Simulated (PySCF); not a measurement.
This PySCF input asks for the NMR shieldings of `C[C@@H](CC(F)(F)F)[Si@@H](F)Br`, C4H7BrF4Si; the geometry comes from GFN2-xTB.

```python
import basis_set_exchange as bse
import numpy as np
from pyscf import gto, dft
from pyscf.prop import nmr

atoms = """
C    -1.287518   -0.373238    1.426155
C    -0.293285    0.288496    0.466606
C     0.921928   -0.629980    0.307275
C     2.003838   -0.022204   -0.553101
F     3.164715   -0.680694   -0.448139
F     2.260172    1.258524   -0.238091
F     1.685585   -0.022790   -1.860648
Si   -1.089567    0.688814   -1.218867
F    -1.297266   -0.720887   -1.955408
Br   -3.119743    1.465966   -0.885606
H    -1.681300   -1.296163    1.003267
H    -2.122607    0.289849    1.639237
H    -0.799488   -0.613746    2.369071
H     0.051642    1.219766    0.928192
H     1.367342   -0.837321    1.284207
H     0.636370   -1.580257   -0.150084
H    -0.407816    1.577896   -2.123977
"""
names = dict.fromkeys(["C", "F", "Si", "Br", "H"], "pcSseg-1")
basis = {el: gto.basis.parse(bse.get_basis(n, elements=[el], fmt="nwchem")) for el, n in names.items()}
mol = gto.M(atom=atoms, basis=basis, charge=0, verbose=0)
mf = dft.RKS(mol, xc="PBE0")
mf.grids.level = 2
mf.grids.alignment = dft.numint.BLKSIZE   # the property module wants whole blocks of grid points
mf.conv_tol = 1e-9
mf.kernel()

calc = nmr.RKS(mf)   # GIAO
C = mf.mo_coeff
Co = C[:, mf.mo_occ > 0]
resp = mf.gen_response(singlet=True, hermi=2)
def vind(x):   # induced exchange potential for any number of trial vectors
    d = np.einsum("pi,xij,qj->xpq", C, 2 * x.reshape(-1, C.shape[1], Co.shape[1]), Co, optimize=True)
    return np.einsum("xpq,pi,qj->xij", resp(d - d.transpose(0, 2, 1)), C, Co, optimize=True).ravel()
mo1, _ = nmr.rhf.solve_mo1(calc, with_cphf=vind)
sigma = calc.kernel(mo1)
for i, s in enumerate(sigma):   # ppm
    print("%2d %-2s %9.2f" % (i, mol.atom_pure_symbol(i), np.trace(s) / 3))
```

Q: What are the results?

A: 
```
 0 C     170.13
 1 C     164.62
 2 C     145.48
 3 C      51.22
 4 F     249.67
 5 F     256.39
 6 F     246.12
 7 Si    324.81
 8 F     351.30
 9 Br   2566.69
10 H      30.54
11 H      29.74
12 H      30.63
13 H      30.43
14 H      29.37
15 H      29.31
16 H      25.83
```

These numbers come from an equivalent density-fitted implementation of the same equations, which agrees with the script to about 0.01 ppm for H and up to a few tenths of a ppm for heavy atoms, so last digits may differ.

Relativistic effects, spin–orbit coupling among them, are left out; they matter for Br and for the light atoms bonded to it.

Size and cost of the density-fitted run: 236 basis functions, 100 s wall time on 1 thread of an Arm Neoverse N1, shared host; peak memory 1.1 GiB.
